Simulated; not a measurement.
Species: No89+. Configuration: [Ne] 3s2 3p1 (the NIST ground configuration).

Method: scalar-relativistic Kohn-Sham, r2SCAN, spin-polarised, spherical densities, finite nucleus; open shells are filled with parallel spins first (spin-orbit coupling, left out, can overturn this in heavy ions); meta-GGA in the generalised Kohn-Sham scheme; Fermi nuclear charge, rms radius 5.9 fm (estimated from 0.836 A^(1/3) + 0.57 fm); computed with a radial shooting solver on a logarithmic mesh with Libxc functionals.

Energy parts (eV):
| part | energy |
|---|---|
| total | -674201.82 |
| kinetic | 895187.37 |
| electron-nucleus | -1605565.82 |
| Hartree | 42553.28 |
| exchange-correlation | -6376.65 |

Orbitals (lengths in bohr, moments of r in powers of bohr):
orbital  occ.  eigenvalue (eV)      <r>
1s up       1        -159512.3  0.01161
1s down     1        -159502.8  0.01161
2s up       1        -38280.82  0.04820
2s down     1        -38276.41  0.04820
2p up       3        -32319.78  0.04623
2p down     3        -32311.98  0.04623
3s up       1        -15447.09   0.1183
3s down     1        -15414.76   0.1184
3p up       1        -13736.16   0.1219
3p down     0        -13704.62   0.1219

The highest occupied level is 3p up at -13736.2 eV. Summed over all electrons, <r^2> = 0.07096 bohr^2, which gives a Langevin (diamagnetic) susceptibility term of -0.0562 x 10^-6 cm^3/mol. The electron density at the nucleus is 1.63e+07 e/bohr^3 (large components only). The spin density at the nucleus is -360.9 e/bohr^3 (1s -599.4, 2s 324.4, 3s -85.8). For comparison, the ionisation energy in NIST's Atomic Spectra Database is 15200 eV (theoretical). In exact Kohn-Sham theory the highest level is minus the ionisation energy, but local and semilocal functionals leave it too shallow, through self-interaction and a potential that decays too fast; potentials with the right tail come closer. The density falls to 0.001 e/bohr^3 at r = 0.38 bohr. Spin moment in Bohr magnetons: 1.

The calculation behind this took 0.09 s (wall time) on one thread (processor not recorded).
